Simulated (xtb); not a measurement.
C$_{4}$H$_{9}$Te, charge +1, singlet, from a rough starting geometry (a state made from the parent by changing its charge); GFN2-xTB (xtb 6.7.1).

The xtb input:
```
$ xtb mol.xyz --gfn 2 --chrg 1 --opt vtight --json

# file mol.xyz
14

C     -0.54465266     1.40234640    -0.28951966
C     -0.03936362     0.03498138     0.18197069
C      1.35391678    -0.34309205    -0.32053698
C     -1.08810511    -1.07188057     0.24782748
Te     1.21924227     0.27346991     2.04635135
H     -1.38587307     1.75053838     0.32415926
H     -0.89399237     1.25884033    -1.33824384
H      0.23400205     2.14253264    -0.36070333
H      2.20099602    -0.36544036     0.39713749
H      1.35522229    -1.42516875    -0.63889597
H      1.61600059     0.34614405    -1.09021418
H     -2.05342378    -0.66380334    -0.08089065
H     -1.23867227    -1.44651198     1.28803790
H     -0.87062256    -1.87897138    -0.39050394
```

### Question
Write the output that xtb gives for this input, abridged.

### Answer

```
   ID    Z sym.   atoms
    1    6 C      1-4
    2   52 Te     5
    3    1 H      6-14

           -------------------------------------------------
          |                Calculation Setup                |
           -------------------------------------------------

           -------------------------------------------------
          |                 G F N 2 - x T B                 |
           -------------------------------------------------

          ...................................................
          :                      SETUP                      :
          :.................................................:
          :  # basis functions                  35          :
          :  # atomic orbitals                  34          :
          :  # shells                           20          :
          :  # electrons                        30          :
          :  max. iterations                   250          :
          :  Hamiltonian                  GFN2-xTB          :
          :  restarted?                      false          :
          :  GBSA solvation                  false          :
          :  PC potential                    false          :
          :  electronic temp.          300.0000000     K    :
          :  accuracy                    1.0000000          :
          :  -> integral cutoff          0.2500000E+02      :
          :  -> integral neglect         0.1000000E-07      :
          :  -> SCF convergence          0.1000000E-05 Eh   :
          :  -> wf. convergence          0.1000000E-03 e    :
          :  Broyden damping             0.4000000          :
          :  net charge                          1          :
          :  unpaired electrons                  0          :
          ...................................................

 iter      E             dE          RMSdq      gap      omega  full diag
   1    -15.6579761 -0.156580E+02  0.637E+00    2.25       0.0  T
   2    -15.1876866  0.470290E+00  0.163E+01    0.85       1.0  T
   3    -15.2387698 -0.510833E-01  0.158E+01    0.87       1.0  T
   4    -15.8623454 -0.623576E+00  0.691E+00    1.47       1.0  T
   5    -15.7495606  0.112785E+00  0.520E+00    1.83       1.0  T
   6    -15.9216796 -0.172119E+00  0.181E+00    1.89       1.0  T
   7    -15.9218294 -0.149745E-03  0.189E+00    1.88       1.0  T
   8    -15.9247218 -0.289249E-02  0.112E+00    1.85       1.0  T
   9    -15.9245077  0.214187E-03  0.588E-01    1.81       1.0  T
  10    -15.9249998 -0.492109E-03  0.437E-01    1.82       1.0  T
  11    -15.9254819 -0.482135E-03  0.210E-01    1.83       1.0  T
  12    -15.9257140 -0.232105E-03  0.692E-02    1.85       1.0  T
  13    -15.9257376 -0.235911E-04  0.245E-02    1.86       1.1  T
  14    -15.9257403 -0.269140E-05  0.962E-03    1.85       2.8  T
  15    -15.9257406 -0.300445E-06  0.197E-03    1.85      13.6  T
  16    -15.9257406 -0.804441E-08  0.817E-04    1.85      32.7  T
  17    -15.9257406 -0.143367E-08  0.258E-04    1.85     103.8  T

   *** convergence criteria satisfied after 17 iterations ***

         :::::::::::::::::::::::::::::::::::::::::::::::::::::
         ::                     SUMMARY                     ::
         :::::::::::::::::::::::::::::::::::::::::::::::::::::
         :: total energy             -15.733247177953 Eh    ::
         :: gradient norm              0.076593079468 Eh/a0 ::
         :: HOMO-LUMO gap              1.853705575654 eV    ::
         ::.................................................::
         :: SCC energy               -15.925723305582 Eh    ::
         :: -> isotropic ES            0.099683390786 Eh    ::
         :: -> anisotropic ES         -0.009475916626 Eh    ::
         :: -> anisotropic XC          0.003606251669 Eh    ::
         :: -> dispersion             -0.008239896355 Eh    ::
         :: repulsion energy           0.192476127629 Eh    ::
         :: add. restraining           0.000000000000 Eh    ::
         :: total charge               1.000000000000 e     ::
         :::::::::::::::::::::::::::::::::::::::::::::::::::::

      -----------------------------------------------------------
     |                   =====================                   |
     |                        A N C O P T                        |
     |                   =====================                   |
     |               Approximate Normal Coordinate               |
     |                Rational Function Optimizer                |
      -----------------------------------------------------------
      -----------------------------------------------------------
     |                   =====================                   |
     |                        A N C O P T                        |
     |                   =====================                   |
     |               Approximate Normal Coordinate               |
     |                Rational Function Optimizer                |
      -----------------------------------------------------------

          ...................................................
          :                      SETUP                      :
          :.................................................:
          :   optimization level         verytight          :
          :   max. optcycles                   280          :
          :   ANC micro-cycles                  20          :
          :   degrees of freedom                36          :
          :.................................................:
          :   RF solver                   davidson          :
          :   write xtbopt.log                true          :
          :   linear?                        false          :
          :   energy convergence         0.1000000E-06 Eh   :
          :   grad. convergence          0.2000000E-03 Eh/α :
          :   maxmium RF displ.          1.0000000          :
          :   Hlow (freq-cutoff)         0.1000000E-01      :
[...]
 * total energy  :   -15.7444854 Eh     change       -0.1876966E-03 Eh
 * total energy  :   -15.7446638 Eh     change       -0.1783730E-03 Eh
 * total energy  :   -15.7448528 Eh     change       -0.1889723E-03 Eh
 * total energy  :   -15.7449147 Eh     change       -0.6192957E-04 Eh
 * total energy  :   -15.7448394 Eh     change        0.7532081E-04 Eh
 * total energy  :   -15.7449722 Eh     change       -0.1328887E-03 Eh
 * total energy  :   -15.7449814 Eh     change       -0.9181083E-05 Eh
 * total energy  :   -15.7449832 Eh     change       -0.1790010E-05 Eh
 * total energy  :   -15.7449840 Eh     change       -0.8221998E-06 Eh
 * total energy  :   -15.7449850 Eh     change       -0.9976489E-06 Eh
 * total energy  :   -15.7449853 Eh     change       -0.2897173E-06 Eh
 * total energy  :   -15.7449854 Eh     change       -0.3361181E-07 Eh
   *** GEOMETRY OPTIMIZATION CONVERGED AFTER 27 ITERATIONS ***
         :: total energy             -15.744985362960 Eh    ::
[...]
         :: add. restraining           0.000000000000 Eh    ::
         :: total charge               1.000000000000 e     ::
         :::::::::::::::::::::::::::::::::::::::::::::::::::::

           -------------------------------------------------
          |                Property Printout                |
           -------------------------------------------------

    * Orbital Energies and Occupations

         #    Occupation            Energy/Eh            Energy/eV
      -------------------------------------------------------------
         1        2.0000           -1.0646616             -28.9709
       ...           ...                  ...                  ...
         3        2.0000           -0.8123727             -22.1058
         4        2.0000           -0.7846472             -21.3513
         5        2.0000           -0.7492613             -20.3884
         6        2.0000           -0.7223354             -19.6557
         7        2.0000           -0.7129796             -19.4012
         8        2.0000           -0.6999419             -19.0464
         9        2.0000           -0.6807521             -18.5242
        10        2.0000           -0.6588354             -17.9278
        11        2.0000           -0.6380156             -17.3613
        12        2.0000           -0.6360730             -17.3084
        13        2.0000           -0.6290755             -17.1180
        14        2.0000           -0.6051330             -16.4665
        15        2.0000           -0.5923545             -16.1188 (HOMO)
        16                         -0.5175910             -14.0844 (LUMO)
        17                         -0.4403036             -11.9813
        18                         -0.2836123              -7.7175
        19                         -0.2386797              -6.4948
        20                         -0.1886271              -5.1328
        21                         -0.1477974              -4.0218
        22                         -0.1157679              -3.1502
        23                         -0.0720421              -1.9604
        24                         -0.0674159              -1.8345
        25                         -0.0354209              -0.9639
        26                         -0.0256220              -0.6972
       ...                                ...                  ...
        34                          0.3185713               8.6688
      -------------------------------------------------------------
                  HL-Gap            0.0747635 Eh            2.0344 eV
             Fermi-level           -0.5549728 Eh          -15.1016 eV

     #   Z          covCN         q      C6AA      α(0)
     1   6 C        3.769    -0.144    23.315     6.881
     2   6 C        3.782     0.077    19.311     6.260
     3   6 C        4.429    -0.100    22.305     6.707
     4   6 C        3.769    -0.144    23.315     6.881
     5  52 Te       2.329     0.188   406.751    37.275
     6   1 H        0.925     0.107     1.719     2.050
     7   1 H        0.924     0.115     1.658     2.014
     8   1 H        0.925     0.095     1.829     2.115
     9   1 H        1.657     0.194     1.120     1.652
    10   1 H        0.924     0.147     1.412     1.859
    11   1 H        0.924     0.147     1.412     1.858
    12   1 H        0.925     0.107     1.719     2.050
    13   1 H        0.925     0.095     1.829     2.115
    14   1 H        0.924     0.115     1.658     2.014

 Mol. C6AA /au·bohr⁶  :       2500.556008
 Mol. C8AA /au·bohr⁸  :     116739.789972
 Mol. α(0) /au        :         81.730768

Wiberg/Mayer (AO) data.
largest (>0.10) Wiberg bond orders for each atom

 ---------------------------------------------------------------------------
     #   Z sym  total        # sym  WBO       # sym  WBO       # sym  WBO
 ---------------------------------------------------------------------------
     1   6 C    3.975 --     2 C    1.036     6 H    0.962     8 H    0.961
                             7 H    0.938
     2   6 C    3.932 --     1 C    1.036     4 C    1.036     3 C    1.013
                             5 Te   0.812
     3   6 C    3.942 --     2 C    1.013    10 H    0.934    11 H    0.934
                             9 H    0.649     5 Te   0.372
     4   6 C    3.975 --     2 C    1.036    12 H    0.963    13 H    0.961
                            14 H    0.938
     5  52 Te   1.735 --     2 C    0.812     3 C    0.372     9 H    0.294
     6   1 H    0.988 --     1 C    0.962
     7   1 H    0.987 --     1 C    0.938
     8   1 H    0.991 --     1 C    0.961
     9   1 H    0.962 --     3 C    0.649     5 Te   0.294
    10   1 H    0.978 --     3 C    0.934
    11   1 H    0.978 --     3 C    0.934
    12   1 H    0.988 --     4 C    0.963
    13   1 H    0.991 --     4 C    0.961
    14   1 H    0.987 --     4 C    0.938
 ---------------------------------------------------------------------------

Topologies differ in total number of bonds
Writing topology from bond orders to xtbtopo.mol

molecular dipole:
                 x           y           z       tot (Debye)
 q only:        0.974      -0.106       0.409
   full:        1.180      -0.020       0.876       3.735
molecular quadrupole (traceless):
                xx          xy          yy          xz          yz          zz
 q only:        3.618      -0.727      -1.945       1.940      -0.348      -1.673
  q+dip:        2.342      -0.437      -3.545       3.397       0.653       1.203
   full:        2.359      -1.455      -5.797       2.206       2.405       3.438

optimized geometry written to: xtbopt.xyz

           -------------------------------------------------
          | TOTAL ENERGY              -15.744985362960 Eh   |
          | GRADIENT NORM               0.000116425749 Eh/α |
          | HOMO-LUMO GAP               2.034417415633 eV   |
           -------------------------------------------------

normal termination of xtb
```
